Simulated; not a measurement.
Isolated molecules relaxed with PBE0-D4/def2-TZVP; ΔE leaves out vibrations. CBS: MP2 limit from def2 TZ/QZ plus the TZ coupled-cluster correction, frozen cores. For As, Ga outer-core shells are correlated without core-valence functions, which leaves a few kJ/mol of doubt a bond. Scalar relativity is left out up to krypton. Each species was taken in one conformer, which may not be the lowest.

Reaction (redistribution): `C[O][Ga]([OH])[O]C` + `O[AsH2]` → `C[O][Ga]([OH])[OH]` + `CO[AsH2]`

```csv
species,HF/def2-TZVPP energy (Eh)
`C[O][Ga]([OH])[O]C`,-2227.84629
`O[AsH2]`,-2310.83602
`C[O][Ga]([OH])[OH]`,-2188.81741
`CO[AsH2]`,-2349.87080
```

Work out ΔE.

ΔE = (-2188.81741) + (-2349.87080) − (-2227.84629) − (-2310.83602) = -0.00590 Eh = -15.5 kJ/mol. CCSD(T)/CBS gives -18.1 kJ/mol.

Largest T1 diagnostic among the species: 0.014.

Wall times of runs on species here: PBE0-D4/def2-TZVP vibrational analysis (2 runs), 28 to 78 s each. They ran on 2 threads of Arm Neoverse V1 (where recorded). Some shared hosts; development build.
